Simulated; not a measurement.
Nudged elastic band run: H4O3Si2

Input:

```yaml
crystal:
  periodic: [false, false, false]
  atoms:
    - { symbol: O, position_ang: [-0.293228, 2.000427, -0.979679] }
    - { symbol: Si, position_ang: [0.518978, 0.633342, -0.59158] }
    - { symbol: O, position_ang: [-0.310355, -0.819615, -0.870827] }
    - { symbol: Si, position_ang: [-0.215727, -1.212942, 0.775149] }
    - { symbol: O, position_ang: [0.5786, 0.256792, 1.061151] }
    - { symbol: H, position_ang: [-1.184301, 2.120318, -0.637062] }
    - { symbol: H, position_ang: [1.827985, 0.745338, -1.256157] }
    - { symbol: H, position_ang: [0.618912, -2.408701, 1.057298] }
    - { symbol: H, position_ang: [-1.540866, -1.314959, 1.441727] }
basis:
  gaussian: { orbitals: def2-SVP }
hamiltonian:
  xc: pbe0
  dispersion: d4
neb:
  order_check: false
  images: 5
  f_tol: 0.05
  max_iterations: 60
  final_atoms:
    - { symbol: O, position_ang: [-0.48433689, 2.9982938, -0.16277708] }
    - { symbol: Si, position_ang: [0.67184147, 1.94810965, 0.40103249] }
    - { symbol: O, position_ang: [0.31556908, -1.92688201, -1.05965008] }
    - { symbol: Si, position_ang: [-0.00960307, -1.16232711, 0.37077058] }
    - { symbol: O, position_ang: [-0.11960529, 0.48543321, 0.164247] }
    - { symbol: H, position_ang: [-1.30629374, 2.60103574, -0.48243858] }
    - { symbol: H, position_ang: [1.20377937, -1.83848258, -1.41668189] }
    - { symbol: H, position_ang: [1.05963467, -1.43569709, 1.3776867] }
    - { symbol: H, position_ang: [-1.33098761, -1.6694836, 0.80783086] }
  initial_path:
    images:
      - { positions_ang: [[-0.293228, 2.000427, -0.979679], [0.518978, 0.633342, -0.59158], [-0.310355, -0.819615, -0.870827], [-0.215727, -1.212942, 0.775149], [0.5786, 0.256792, 1.061151], [-1.184301, 2.120318, -0.637062], [1.827985, 0.745338, -1.256157], [0.618912, -2.408701, 1.057298], [-1.540866, -1.314959, 1.441727]] }
      - { positions_ang: [[-0.26135089, 2.03024313, -0.93214095], [0.56292738, 0.6917588, -0.52294081], [-0.19818785, -0.76886116, -0.8654591], [-0.18609147, -1.19822087, 0.75896708], [0.53120939, 0.28001224, 1.10696421], [-1.16912132, 2.12644437, -0.65027159], [1.56111019, 0.49306836, -1.26387959], [0.69374187, -2.33700828, 1.04793703], [-1.5342393, -1.31743659, 1.32084371]] }
      - { positions_ang: [[-0.22947378, 2.06005927, -0.8846029], [0.60687676, 0.7501756, -0.45430162], [-0.0860207, -0.71810733, -0.86009119], [-0.15645594, -1.18349974, 0.74278516], [0.48381878, 0.30323248, 1.15277743], [-1.15394164, 2.13257074, -0.66348118], [1.29423539, 0.24079872, -1.27160217], [0.76857173, -2.26531555, 1.03857606], [-1.5276126, -1.31991418, 1.19996041]] }
      - { positions_ang: [[-0.19759666, 2.0898754, -0.83706485], [0.65082613, 0.8085924, -0.38566242], [0.02614645, -0.66735349, -0.85472329], [-0.12682041, -1.16877861, 0.72660324], [0.43642817, 0.32645272, 1.19859064], [-1.13876197, 2.13869711, -0.67669076], [1.02736058, -0.01147092, -1.27932476], [0.8434016, -2.19362283, 1.02921509], [-1.5209859, -1.32239177, 1.07907712]] }
      - { positions_ang: [[-0.29317674, 2.39268153, -0.61230226], [0.65783125, 1.18843148, -0.12343079], [0.12262066, -1.08719633, -0.92303222], [-0.08774796, -1.16662811, 0.60799235], [0.25108368, 0.37944622, 0.85380943], [-1.19460589, 2.29280999, -0.61194004], [1.08616684, -0.62047481, -1.32511047], [0.91547929, -1.94098092, 1.14537229], [-1.45765314, -1.43808905, 0.9886617]] }
      - { positions_ang: [[-0.38875682, 2.69548767, -0.38753967], [0.66483636, 1.56827057, 0.13880085], [0.21909487, -1.50703917, -0.99134115], [-0.04867552, -1.16447761, 0.48938147], [0.0657392, 0.43243971, 0.50902822], [-1.25044982, 2.44692286, -0.54718931], [1.14497311, -1.22947869, -1.37089618], [0.98755698, -1.688339, 1.26152949], [-1.39432037, -1.55378633, 0.89824628]] }
      - { positions_ang: [[-0.48433689, 2.9982938, -0.16277708], [0.67184147, 1.94810965, 0.40103249], [0.31556908, -1.92688201, -1.05965008], [-0.00960307, -1.16232711, 0.37077058], [-0.11960529, 0.48543321, 0.164247], [-1.30629374, 2.60103574, -0.48243858], [1.20377937, -1.83848258, -1.41668189], [1.05963467, -1.43569709, 1.3776867], [-1.33098761, -1.6694836, 0.80783086]] }
```

Command:

```bash
$ dft run input.yaml --threads 2 --pin off --max-ram 3072MiB --backend cpu --events-out ev --progress --plain --runs-dir out
```

Output, in part (warnings, iteration lines, the closing report on the highest movable image, with atoms numbered from 0):

```
NEB end point (image 0): max|allowed force component| = 4.813e-3 eV/Å (the criterion of neb.relax_end_points is 1.000e-2)
NEB end point (image 6): max|allowed force component| = 1.620e-2 eV/Å (the criterion of neb.relax_end_points is 1.000e-2)
NEB iter   1: max|band force component| = 1.869e1 eV/Å  barrier→ = 6.7229 eV  barrier← = 5.5005 eV  Δτ_max = 0.1937 Å  (172 SCF iters)
NEB iter   2: max|band force component| = 8.034e0 eV/Å  barrier→ = 3.6889 eV  barrier← = 2.4665 eV  Δτ_max = 0.1877 Å  (147 SCF iters)
NEB iter   3: max|band force component| = 3.830e0 eV/Å  barrier→ = 3.4458 eV  barrier← = 2.2234 eV  Δτ_max = 0.1924 Å  (143 SCF iters)
NEB iter   4: max|band force component| = 3.762e0 eV/Å  barrier→ = 2.5624 eV  barrier← = 1.3400 eV  Δτ_max = 0.1765 Å  (138 SCF iters)
NEB iter   5: max|band force component| = 2.866e0 eV/Å  barrier→ = 2.6705 eV  barrier← = 1.4481 eV  Δτ_max = 0.1560 Å  (139 SCF iters)
NEB iter   6: max|band force component| = 6.338e-1 eV/Å  barrier→ = 2.7094 eV  barrier← = 1.4870 eV  Δτ_max = 0.0603 Å  (138 SCF iters)
NEB iter   7: max|band force component| = 5.736e-1 eV/Å  barrier→ = 2.7470 eV  barrier← = 1.5245 eV  Δτ_max = 0.1140 Å  (127 SCF iters)
NEB iter   8: max|band force component| = 1.988e0 eV/Å  barrier→ = 2.7973 eV  barrier← = 1.5749 eV  CI = image 2  Δτ_max = 0.1914 Å  (128 SCF iters)
NEB iter   9: max|band force component| = 1.009e0 eV/Å  barrier→ = 3.1687 eV  barrier← = 1.9463 eV  CI = image 2  Δτ_max = 0.1317 Å  (144 SCF iters)
NEB iter  10: max|band force component| = 2.264e-1 eV/Å  barrier→ = 3.1126 eV  barrier← = 1.8902 eV  CI = image 2  Δτ_max = 0.0806 Å  (132 SCF iters)
NEB iter  11: max|band force component| = 1.100e-1 eV/Å  barrier→ = 3.1035 eV  barrier← = 1.8811 eV  CI = image 2  Δτ_max = 0.0376 Å  (126 SCF iters)
NEB iter  12: max|band force component| = 6.491e-2 eV/Å  barrier→ = 3.1010 eV  barrier← = 1.8786 eV  CI = image 2  Δτ_max = 0.0380 Å  (128 SCF iters)
NEB iter  13: max|band force component| = 3.758e-2 eV/Å  barrier→ = 3.1003 eV  barrier← = 1.8779 eV  CI = image 2  Δτ_max = 0.0000 Å  (257 SCF iters)
Total energy: -21940.37250259 eV, -806.2938177514 hartree
Atom 0 at    -0.324912     2.197666    -0.916443 Å, force    -0.019660     0.009001     0.005811 eV/Å
Atom 1 at     0.678429     0.960873    -0.504924 Å, force     0.018118    -0.017880    -0.026992 eV/Å
Atom 2 at     0.009571    -0.845616    -0.985458 Å, force     0.015930     0.026362    -0.001109 eV/Å
Atom 3 at    -0.128867    -1.138646     0.680526 Å, force     0.007833     0.001287     0.000054 eV/Å
Atom 4 at     0.284075     0.451411     1.066622 Å, force    -0.014705    -0.002784     0.014471 eV/Å
Atom 5 at    -1.087894     2.338648    -0.340557 Å, force     0.005952    -0.001046     0.001175 eV/Å
Atom 6 at     1.208963    -0.329067    -1.286563 Å, force    -0.011787    -0.013809     0.004204 eV/Å
Atom 7 at     0.865136    -2.122762     1.181660 Å, force    -0.004434    -0.000913     0.004073 eV/Å
Atom 8 at    -1.504502    -1.512506     1.105157 Å, force     0.002754    -0.000217    -0.001686 eV/Å
Dipole moment:    -0.165268    -0.066381     0.246077 e Å
```

The forces met the threshold. Neighbouring images differ by up to 2.5 eV, so the band resolves the path poorly. A vibrational analysis at the climbing image gives one clearly imaginary mode, 1495i cm⁻¹: a first-order saddle point. The orbitals stay closed-shell, which can raise the energy where a bond breaks towards radicals; this wasn't checked here.

Final band (atoms are numbered from 1 in the order of the input):

```json
{"image": "0", "path coordinate (Å)": "0.00", "energy (kJ/mol)": "0.0", "Si2–O3 (Å)": "1.70", "Si2–Si4 (Å)": "2.41", "Si2–H7 (Å)": "1.47"}
{"image": "1", "path coordinate (Å)": "0.87", "energy (kJ/mol)": "53.8", "Si2–O3 (Å)": "1.71", "Si2–Si4 (Å)": "2.39", "Si2–H7 (Å)": "1.46"}
{"image": "2", "path coordinate (Å)": "1.74", "energy (kJ/mol)": "299.1", "Si2–O3 (Å)": "1.99", "Si2–Si4 (Å)": "2.54", "Si2–H7 (Å)": "1.60"}
{"image": "3", "path coordinate (Å)": "2.55", "energy (kJ/mol)": "158.9", "Si2–O3 (Å)": "2.64", "Si2–Si4 (Å)": "2.79", "Si2–H7 (Å)": "2.39"}
{"image": "4", "path coordinate (Å)": "3.36", "energy (kJ/mol)": "130.5", "Si2–O3 (Å)": "3.33", "Si2–Si4 (Å)": "3.06", "Si2–H7 (Å)": "3.25"}
{"image": "5", "path coordinate (Å)": "4.17", "energy (kJ/mol)": "121.3", "Si2–O3 (Å)": "3.84", "Si2–Si4 (Å)": "3.23", "Si2–H7 (Å)": "3.82"}
{"image": "6", "path coordinate (Å)": "4.97", "energy (kJ/mol)": "117.9", "Si2–O3 (Å)": "4.16", "Si2–Si4 (Å)": "3.18", "Si2–H7 (Å)": "4.23"}
```

Time of the run: 85 s on 2 threads of Intel(R) Xeon(R) 6975P-C (Granite Rapids), on a shared host, peak memory 0.23 GiB.
